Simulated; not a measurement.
Task: Charge is removed step by step from the 2s1/2 level of neutral beryllium, starting from [He] 2s2. Level of theory: Dirac Kohn-Sham, PBEsol, spin-unpolarised, spherical densities, finite nucleus; Fermi nuclear charge, rms radius 2.519 fm (a radial shooting solver on a logarithmic mesh with Libxc functionals). At the starting occupation the eigenvalue is -5.543 eV. Estimate the energy to remove one whole electron from this level, the eigenvalue at the end, and how far E(n) bends from a straight line.

Result: Delta-SCF 9.458 eV; final eigenvalue -13.577 eV; the deviation from the straight line is -1.008 eV at 0.5 electron removed, the largest on the grid computed. Slater's transition state (half an electron removed) gives 9.406 eV. Integrating minus the eigenvalue over the occupation (Janak's theorem) gives 9.458 eV. The mean slope of the eigenvalue, de/dn, is 8.03 eV per electron. Ionisation energy of Be in the NIST Atomic Spectra Database: 9.323 eV (measured).

Beside tabulated values, note that spin-unpolarised runs miss the spin-polarisation part of the exchange energy of open shells.

Time and hardware: 11 timed runs behind this needed 0.04 s of wall time each, on one thread (processor not recorded).
